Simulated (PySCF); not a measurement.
Compounds:
1. SMILES [H]/N=C\C=O, C$_{2}$H$_{3}$NO
2. 2-ethoxyacetamide (CCOCC(N)=O, C$_{4}$H$_{9}$NO$_{2}$)
3. `C=NC=O`, C$_{2}$H$_{3}$NO
4. SMILES C1=C(F)N([SiH2]C)C=C1, C$_{5}$H$_{8}$FNSi
5. SMILES FC(F)(F)COCCCl, C$_{4}$H$_{6}$ClF$_{3}$O
6. SMILES ClC[SiH]1[SiH2][SiH2][SiH2]1, CH$_{9}$ClSi$_{4}$

- geometry from GFN2-xTB
- shielding tensors at PBE0/pcSseg-1 (GIAO)
- run in PySCF
- no solvent model, non-relativistic Hamiltonian, one conformer, rapidly exchanging positions averaged

Shifts are taken against calculated references (same method and geometry level): $^{1}$H (31.72 ppm) and $^{13}$C (186.93 ppm) vs TMS. Acid and N–H amide carbonyl carbons lie up to 10 ppm further downfield in solution (hydrogen bonding). Shifts are as computed. Against solution values, carbons near 30 ppm lie about +3 ppm off and those near 130 ppm about +5 ppm; carbons on Cl a further +6 ppm (rms about the fit 2.1 ppm; single classes can miss by 10 ppm). Of 1328 compounds with measured shifts, 309 miss one by over three times the rms of a fit or turn the order of signals round; such compounds aren't used in these exercises. Signals without a measured value on file couldn't be tested in this way; 1H shifts scatter by 0.2 ppm about their fit, and single ones miss by 0.5 ppm. Groups on amide-type nitrogens are kept apart (slow C–N rotation). Carbons bonded to Cl come out too deshielded. OH and NH positions are gas-phase values without hydrogen bonding to other molecules.

**Question.** Which show a $^{13}$C signal below 10 ppm?

**Answer.** 4 (-2.6: methyl carbon bonded to Si).

**Question.** Which show a $^{1}$H signal between 3 and 4.5 ppm from a carbon-bound hydrogen?

**Answer.** 2 (3.91, 3.64: hydrogen on an sp3 CH2 bonded to O, α to a carbonyl, hydrogen on an sp3 CH2 bonded to O); 5 (4.05, 3.78, 3.66: hydrogen on an sp3 CH2 bonded to O, hydrogen on an sp3 CH2 bonded to Cl); 6 (3.30: hydrogen on an sp3 CH2 bonded to Cl and Si).

**Question.** Which show a $^{13}$C signal between 60 and 100 ppm?

**Answer.** 2 (74.9, 70.7: sp3 CH2 bonded to O, α to a carbonyl, sp3 CH2 bonded to O); 4 (94.2: aromatic CH); 5 (76.6, 74.4: sp3 CH2 bonded to O).

**Question.** Which give exactly 1 $^{13}$C signal?

**Answer.** 6 (δ 33.9).

Cost: 6 timed runs behind this (PBE0/pcSseg-1 NMR shielding; inputs of 7 to 16 atoms) took 3.2 to 34 s of wall time each (median 20 s), on one thread of various Arm Neoverse and Intel Xeon processors (where recorded). Some hosts were shared, so the times are rough.
